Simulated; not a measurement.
Z-matrix (Å, degrees):
```
Si
C 1 1.7124
H 2 1.0829 1 123.63
H 2 1.0832 3 114.95 1 -179.88
H 1 1.4737 2 122.09 3 0.09
Si 1 2.2901 5 119.54 2 -179.98
N 6 1.6019 1 117.38 5 -0.19
H 7 1.0128 6 122.62 1 -179.98
H 6 1.4912 7 128.84 8 0.03
```
Charge +1, spin multiplicity 2.

These are frozen-core CCSD(T)/cc-pVTZ // B3LYP-D3(BJ)/def2-TZVP in values and carry that method's errors. The geometry is that of the neutral singlet parent, H2C=SiH–SiH=NH, before the electron was removed. The cation's unrestricted Hartree–Fock reference is heavily spin-contaminated (⟨S²⟩ = 1.37), and all the values here rest on it.

| Quantity | Result |
|---|---|
| HF energy | -672.80428 Ha |
| MP2 correlation energy | -0.51369 Ha |

### Question
Estimate the CCSD correlation energy, the (T) correction, the total energy and the T1 diagnostic.

### Answer

```json
{
  "CCSD correlation energy": "-0.58223 Ha",
  "(T) correction": "-0.02714 Ha",
  "CCSD(T) total energy": "-673.41365 Ha",
  "T1 diagnostic": "0.058"
}
```
